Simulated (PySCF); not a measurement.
C2H8AsGa, SMILES [CH3][Ga]([AsH2])[CH3]. Heavy atoms are numbered as in [Ga:1]([CH3:2])([CH3:6])[AsH2:10]. Hydrogens are named by the atom that carries them.

The structure is a stationary point at B3LYP-D3(BJ)/def2-SVP. The isomer is the one that the SMILES or the coordinates give; other isomers of the formula were not compared.

The numbers are results of HF/def2-TZVP run with PySCF, not measurements.

ESP charges are fitted to the potential on shells at 1.4 to 2.0 van der Waals radii. Atomic charges (e), one atom of each kind:

```csv
atom,ESP fit,IAO,meta-Löwdin,Mulliken
Ga1,0.88,0.83,0.67,0.71
C2 (CH3),-0.74,-0.72,(withheld),-0.59
H on C2,0.15,0.13,0.10,0.12
As10 (AsH2),-0.33,-0.05,(withheld),-0.33
H on As10,0.02,-0.07,(withheld),0.03
```

### Question
What belongs in the gaps? (Estimate from the structure and the level; the computed values follow.)

### Answer

- C2 (CH3), meta-Löwdin: -0.56
- As10 (AsH2), meta-Löwdin: -0.11
- H on As10, meta-Löwdin: -0.04
